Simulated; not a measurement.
Tuning the range parameter of LC-ωPBE so that −HOMO meets the ionisation energy; basis def2-SVP. System: trans-Fe(MeOH)2(hfac)2 (C12H10F12FeO6). Total charge 0; quintet. Geometry: PBE-D4/def2-SVP. The ionised state is a sextet, and HOMO is the level of the spin that leaves.

Geometry of the quintet:

```xyz
41

Fe   -0.117   -0.149   -0.288
O    -1.035   -0.811   -2.140
C    -0.280   -0.666   -3.351
H    -1.892   -0.350   -2.221
H    -0.827   -1.108   -4.210
H     0.666   -1.217   -3.199
H    -0.038    0.398   -3.558
O     0.774    0.692    1.540
C     0.020    0.831    2.750
H     1.340    1.476    1.395
H     0.691    1.029    3.611
H    -0.498   -0.133    2.911
H    -0.743    1.635    2.677
O     1.486   -1.250   -0.758
C     1.738   -2.445   -0.396
C     2.969   -3.050   -1.092
F     4.063   -2.297   -0.869
F     2.758   -3.087   -2.431
F     3.234   -4.309   -0.682
C     1.011   -3.224    0.525
C    -0.183   -2.752    1.104
C    -0.906   -3.614    2.153
F    -0.985   -2.934    3.323
F    -0.271   -4.781    2.395
F    -2.163   -3.895    1.754
O    -0.768   -1.647    0.862
H     1.373   -4.224    0.785
O    -1.815    0.943   -0.031
C    -1.895    2.215    0.026
C    -3.192    2.738    0.666
F    -3.191    2.458    1.994
F    -4.269    2.145    0.121
F    -3.333    4.075    0.530
C    -0.897    3.139   -0.339
C     0.352    2.708   -0.830
C     1.514    3.711   -0.872
F     2.269    3.566   -1.969
F     2.310    3.464    0.216
F     1.112    4.995   -0.795
O     0.687    1.516   -1.132
H    -1.070    4.208   -0.175
```

Single mean-field runs in def2-SVP are fitted with def2-universal-jkfit.

```tsv
ω (1/bohr)	HOMO (eV)	LUMO (eV)	vertical IE (eV)	HOMO + IE (eV)
0.15	-6.52	-1.59	7.33	0.82
0.2	-6.99	-1.25	7.44	0.45
0.3	-7.88	-0.82	7.72	-0.16
```

Estimate the row for 0.1 bohr⁻¹.


```
ω (1/bohr)  HOMO (eV)  LUMO (eV)  vertical IE (eV)  HOMO + IE (eV)
       0.1      -5.98      -2.11              7.27            1.28
```

Where does the tuning condition hold?

Near ω = 0.27 bohr⁻¹, by linear interpolation.

Run times: 8 timed runs behind this (inputs of 41 atoms) took 16 to 25 s of wall time each (median 20 s), on one NVIDIA H100 GPU, with 2 threads of AMD EPYC 7R13. Launch command: `dft run in.yaml --threads 2 --pin off --events-out ev --progress --plain --max-ram 32768MiB --backend cuda --devices 0, --max-vram 18GiB`. The hosts and some GPUs were shared, and the program was a development build.
